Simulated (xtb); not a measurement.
xtb input:

```bash
xtb mol.xyz --gfn 2 --ohess tight --chrg 0 --uhf 1
```
mol.xyz:
```
6

B      0.96162919    -0.01327583     0.11162236
O      0.75090122     1.50805629    -0.04271165
C     -0.33853843    -0.86733876    -0.16187522
O     -1.36289201    -0.41396205    -0.47339112
H      0.19107041     1.72511497     0.67706347
H     -0.14016138    -1.92262784    -0.05093044
```

Q: What final total energy does it print?

A: -12.45162 Eh (GFN2-xTB).
